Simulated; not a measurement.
Consider the ligand exchange at the Si–C bond: `N#C[SiH2]Cl` + `S[SiH](Cl)Cl` → `Cl[SiH2]S[SiH](Cl)Cl` + `C#N`.

Computed with an electronic-structure code on PBE0-D4/def2-TZVP structures; ΔE is electronic, products minus reactants. CBS: MP2 limit from def2 TZ/QZ plus the TZ coupled-cluster correction, frozen cores. This one scheme is used for every species. DFT in def2-TZVPP. B3LYP here is the variant with VWN-RPA as its local correlation; programs differ in this. One conformer a species, not always the lowest.

```tsv
level	ΔE (kcal/mol)	difference from CCSD(T)/CBS
PBE-D4	-9.0	-0.9
r2SCAN-D4	-7.9	0.2
PBE0-D4	-9.0	-0.9
B3LYP-D4	-8.3	-0.2
ωB97X-V	-7.4	0.7
ωB97M-V	-7.8	0.3
B2PLYP	-5.7	2.4
PBE	-6.6	1.5
r2SCAN	-7.2	0.9
PBE0	-6.8	1.3
B3LYP	-4.4	3.7
HF/def2-TZVPP	-3.5	4.6
MP2/def2-TZVPP	-8.0	0.1
SCS-MP2/def2-TZVPP	-6.4	1.7
CCSD/def2-TZVPP	-6.0	2.1
CCSD(T)/def2-TZVPP	-6.8	1.3
HF/def2-QZVPP	-3.3	4.8
MP2/def2-QZVPP	-8.7	-0.6
SCS-MP2/def2-QZVPP	-7.1	1.0
HF/CBS(def2)	-3.3	4.8
MP2/CBS(def2)	-9.4	-1.3
CCSD/CBS(def2)	-7.4	0.7
CCSD(T)/CBS	-8.1	0
```

Largest T1 diagnostic among the species: 0.014.

In def2-TZVPP, CCSD(T) changes the Hartree–Fock value by −3.3 kcal/mol (the triples alone add −0.7 kcal/mol) and MP2 changes it by −4.6 kcal/mol. The D4 term adds −3.9 kcal/mol with B3LYP and −2.2 kcal/mol with PBE0; it sums over pairs of atoms, weighted by their polarisabilities, and B3LYP, whose exchange is more repulsive, gets the larger term.

CCSD(T)/CBS has its own doubt, a few kJ/mol and more with outer-core shells, so smaller differences from it don't rank the levels.

Wall-clock times of runs on species here (3 to 9 atoms): PBE-D4/def2-TZVPP single point (4 runs), 0.35 to 7.5 s each on 2 threads, plus one NVIDIA H100 GPU for one of the runs; PBE0-D4/def2-TZVP vibrational analysis (3 runs), 3.6 to 68 s each on 2 threads. The processor was AMD EPYC 7R13 (where recorded). Some hosts and some GPUs were shared, and the program was a development build.
